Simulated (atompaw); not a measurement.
Building the PAW (atompaw) potential for O (PBE, scalar-relativistic).

atompaw 4.2.0.5 input, output lines left out:

```
O 8
GGA-PBE scalarrelativistic loggrid 1500 logderivrange -4 5 226
2 2 0 0 0 0
2 1 3.5
0 0 0
c
v
v
1
1.60 1.45 1.45 1.55
y
2.4
n
y
-0.75
n
custom rrkj gramschmidtortho besselshape
bessel
1.60
1.60
1.60
1.60
```

All-electron outer shells of the reference configuration (PBE, scalar-relativistic, ld1.x):

```tsv
shell	level (eV)	outermost node (bohr)	outermost maximum (bohr)
2s	-31.39	0.28	0.87
2p	-16.28	–	0.81
```

(1) Estimate the cutoffs (Ry, on a coarse ladder) from which the occupation-weighted sum of valence levels, in a spherical-Bessel basis at the reference potential, stays within 10 and 1 mRy of its value at 400 Ry.

(2) What does a ghost test show?

(3) Is the overlap operator S = 1 + Σ q|β⟩⟨β| positive definite (Bessel basis up to 400 Ry)?

(4) Which valence shell sets the plane-wave cutoff?

Results:

(1) 30 Ry and 45 Ry.

(2) No extra level below or beside the all-electron valence levels (s, p, d, f tested).

(3) Yes: its lowest eigenvalue is 0.29 (s channel).

(4) 2p: its level needs 30 Ry to come within 1 mRy, against 21 Ry for 2s.

The atompaw run behind this took 1.1 s (wall time) on one thread (processor not recorded).
